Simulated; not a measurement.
V(C5H4Me)2(SH)2 (C12H16S2V). Charge 0, multiplicity 2. Geometry r2SCAN-D4/def2-SVP.

```csv
atom,x (Å),y (Å),z (Å)
C1,-1.444,1.439,-1.045
C2,-2.181,1.306,-2.330
C3,-1.834,0.927,0.231
C4,-0.889,1.339,1.193
C5,0.111,2.109,0.520
C6,-0.230,2.161,-0.849
C7,0.795,-1.382,1.558
C8,-0.244,-1.929,2.482
C9,1.285,-2.027,0.381
C10,2.268,-1.208,-0.219
C11,2.380,-0.022,0.553
C12,1.502,-0.155,1.668
S13,-1.376,-1.681,-1.003
S14,0.903,-0.118,-2.593
V15,0.243,-0.043,-0.253
H16,-1.471,1.101,-3.148
H17,-2.709,2.248,-2.553
H18,-2.912,0.488,-2.287
H19,-2.713,0.310,0.419
H20,-0.924,1.108,2.257
H21,0.981,2.578,0.980
H22,0.341,2.646,-1.639
H23,-0.635,-1.155,3.159
H24,0.179,-2.734,3.106
H25,-1.080,-2.351,1.902
H26,0.952,-2.996,0.016
H27,2.799,-1.432,-1.139
H28,3.043,0.819,0.349
H29,1.377,0.572,2.470
H30,-0.562,-2.527,-1.672
H31,2.047,0.610,-2.514
```

Single mean-field runs in def2-TZVP are fitted with def2-universal-jkfit.

**Question.** Estimate the α-spin orbital energies around the gap (eV) with PBE-D4/def2-SVP, PBE-D4/def2-TZVP, r2SCAN-D4/def2-TZVP, PBE0-D4/def2-SVP, PBE0-D4/def2-TZVP.

**Answer.** 
| orbital | PBE-D4/def2-SVP | PBE-D4/def2-TZVP | r2SCAN-D4/def2-TZVP | PBE0-D4/def2-SVP | PBE0-D4/def2-TZVP |
| --- | --- | --- | --- | --- | --- |
| HOMO−5 | -6.38 | -6.46 | -6.67 | -7.54 | -7.57 |
| HOMO−4 | -6.06 | -6.20 | -6.42 | -7.35 | -7.39 |
| HOMO−3 | -5.98 | -6.11 | -6.29 | -7.06 | -7.17 |
| HOMO−2 | -5.07 | -5.23 | -5.54 | -6.85 | -6.91 |
| HOMO−1 | -4.37 | -4.55 | -4.72 | -5.56 | -5.70 |
| HOMO | -4.03 | -4.17 | -4.55 | -5.44 | -5.57 |
| LUMO | -2.48 | -2.57 | -2.62 | -1.67 | -1.71 |
| LUMO+1 | -2.21 | -2.30 | -2.36 | -1.45 | -1.47 |
| LUMO+2 | -2.06 | -2.15 | -2.07 | -1.16 | -1.23 |
| LUMO+3 | -1.88 | -2.02 | -1.92 | -1.09 | -1.14 |
| LUMO+4 | -0.20 | -0.40 | 0.01 | 0.53 | 0.33 |
| LUMO+5 | 0.11 | -0.09 | 0.20 | 1.08 | 0.89 |
| β HOMO | -4.36 | -4.54 | -4.72 | -5.44 | -5.57 |
| β LUMO | -2.72 | -2.87 | -2.54 | -1.49 | -1.61 |

Wall time of the runs with 31 atoms in the input: PBE-D4/def2-SVP single point, 3.7 s; PBE0-D4/def2-SVP single point, 4.7 s; PBE-D4/def2-TZVP single point, 6 s; PBE0-D4/def2-TZVP single point, 7 s; r2SCAN-D4/def2-TZVP single point, 7.5 s. They ran on one NVIDIA H100 GPU, with 2 threads of AMD EPYC 7R13. Launch command: `dft run in.yaml --threads 2 --pin off --events-out ev --progress --plain --max-ram 22528MiB --backend cuda --devices 0, --max-vram 18GiB`. The times give a sense of scale, and aren't a controlled comparison. The hosts and some GPUs were shared, and the program was a development build.
